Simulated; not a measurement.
Results of a calculation; reference values are marked as such.
Q: These are the eigenvalues of the occupied orbitals of an atom or ion with whole-number occupations (Ry). Code: a radial shooting solver on a logarithmic mesh with Libxc functionals. Model: scalar-relativistic Kohn-Sham, PBEsol, spin-polarised, spherical densities, finite nucleus; Fermi nuclear charge, rms radius of each element as measured or else 0.836 A^(1/3) + 0.57 fm.

| orbital | eigenvalue |
|---|---|
| 1s up | -12796.00 |
| 1s down | -12796.00 |
| 2s up | -2560.257 |
| 2s down | -2560.248 |
| 2p up | -1973.619 |
| 2p down | -1973.610 |
| 3s up | -680.1859 |
| 3s down | -680.1814 |
| 3p up | -522.7470 |
| 3p down | -522.7425 |
| 3d up | -419.4227 |
| 3d down | -419.4161 |
| 4s up | -191.2267 |
| 4s down | -191.2184 |
| 4p up | -140.1901 |
| 4p down | -140.1820 |
| 4d up | -100.8401 |
| 4d down | -100.8308 |
| 4f up | -63.17145 |
| 4f down | -63.16271 |
| 5s up | -48.91335 |
| 5s down | -48.89513 |
| 5p up | -32.11056 |
| 5p down | -32.09389 |
| 5d up | -18.06248 |
| 5d down | -18.04395 |
| 6s up | -9.74198 |
| 6s down | -9.66276 |
| 6p up | -5.48810 |
| 6p down | -5.34225 |
| 5f up | -5.19023 |
| 5f down | -5.14982 |
| 6d up | -2.20766 |
| 7s up | -2.14609 |
| 7p up | -1.29724 |

Which element is it, and in what charge state? The configuration may be excited. Open shells, if any, are filled with parallel spins first.

A: Z = 108, hassium, charge +2: Hs2+ in [Rn] 5f14 6d3 7s1 7p2. The list shows which subshells hold electrons but not how many an open one holds; the 1s level, -6398 hartree, gives Z - s = 113.1 by -(Z - s)^2/2, which with screening and relativity narrows Z to a few neighbours, and the depths of the outer levels then fix element, charge and occupations together.

Time and hardware: the run behind this took 0.36 s on one thread (processor not recorded).
